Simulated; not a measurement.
Problem. These are the eigenvalues of the occupied orbitals of an atom or ion with whole-number occupations (eV). Calculated with a radial shooting solver on a logarithmic mesh with Libxc functionals: scalar-relativistic Kohn-Sham, MS2 meta-GGA, spin-polarised, spherical densities, finite nucleus; meta-GGA in the generalised Kohn-Sham scheme; Fermi nuclear charge, rms radius of each element as measured or else 0.836 A^(1/3) + 0.57 fm.

1s down: -161723.1
1s up: -161723.1
2s up: -31940.53
2s down: -31940.50
2p up: -25025.37
2p down: -25025.35
3s down: -8407.023
3s up: -8407.020
3p up: -6539.852
3p down: -6539.851
3d up: -5245.306
3d down: -5245.286
4s up: -2315.725
4s down: -2315.690
4p up: -1709.191
4p down: -1709.164
4d up: -1214.502
4d down: -1214.469
4f up: -731.7371
4f down: -731.7079
5s up: -560.7043
5s down: -560.6081
5p up: -364.2328
5p down: -364.1529
5d up: -190.6522
5d down: -190.5847
6s up: -92.4718
6s down: -92.0571
6p up: -45.9703
6p down: -45.1281
5f up: -32.3465
5f down: -32.1239
7s up: -13.8512
7s down: -12.7869
6d up: -11.2264

Which element is it, and in what charge state? The configuration may be excited. Open shells, if any, are filled with parallel spins first.

Solution. Z = 105, dubnium, charge +1: Db+ in [Rn] 5f14 6d2 7s2. The list shows which subshells hold electrons but not how many an open one holds; the 1s level, -5943.2 hartree, gives Z - s = 109.0 by -(Z - s)^2/2, which with screening and relativity narrows Z to a few neighbours, and the depths of the outer levels then fix element, charge and occupations together.

The calculation behind this took 0.51 s of wall time on one thread (processor not recorded).
